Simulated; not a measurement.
Species: Cf+. Configuration: [Rn] 5f8 6d1 7s1 7p1 (not the ground configuration).

Method: scalar-relativistic Kohn-Sham, PBE, spin-unpolarised, spherical densities, finite nucleus; Fermi nuclear charge, rms radius 5.84 fm (estimated from 0.836 A^(1/3) + 0.57 fm); computed with a radial shooting solver on a logarithmic mesh with Libxc functionals.

Energy parts (eV):
total: -895582.37
kinetic: 1082574.05
electron-nucleus: -2292265.54
Hartree: 328501.48
exchange-correlation: -14392.35

Orbitals (lengths in bohr, moments of r in powers of bohr; r(max) is where P^2 peaks):
| orbital | occ. | eigenvalue (eV) | <1/r> | r(max) |
|---|---|---|---|---|
| 1s | 2 | -135506.3 | 138.0 | 0.007212 |
| 2s | 2 | -25988.27 | 32.58 | 0.04370 |
| 2p | 6 | -21088.53 | 26.21 | 0.03806 |
| 3s | 2 | -6708.394 | 11.93 | 0.1242 |
| 3p | 6 | -5367.762 | 10.17 | 0.1286 |
| 3d | 10 | -4313.774 | 9.355 | 0.1055 |
| 4s | 2 | -1785.665 | 5.229 | 0.2757 |
| 4p | 6 | -1348.729 | 4.521 | 0.2978 |
| 4d | 10 | -947.4239 | 4.080 | 0.3003 |
| 4f | 14 | -536.5007 | 3.742 | 0.2577 |
| 5s | 2 | -422.3759 | 2.409 | 0.5635 |
| 5p | 6 | -283.0480 | 2.058 | 0.6293 |
| 5d | 10 | -146.8031 | 1.730 | 0.7025 |
| 5f | 8 | -22.3024 | 1.205 | 0.8570 |
| 6s | 2 | -73.2711 | 1.041 | 1.175 |
| 6p | 6 | -39.3721 | 0.8187 | 1.411 |
| 6d | 1 | -11.0710 | 0.5149 | 1.982 |
| 7s | 1 | -12.4106 | 0.3879 | 2.867 |
| 7p | 1 | -6.9731 | 0.2836 | 3.853 |

The highest occupied level is 7p at -6.973 eV. Summed over all electrons, <r^2> = 86.77 bohr^2, which gives a Langevin (diamagnetic) susceptibility term of -68.7 x 10^-6 cm^3/mol. The electron density at the nucleus is 1.149e+07 e/bohr^3 (large components only). The density falls to 0.001 e/bohr^3 at r = 5.05 bohr.

The run behind this took 0.18 s of wall time on one thread (processor not recorded).
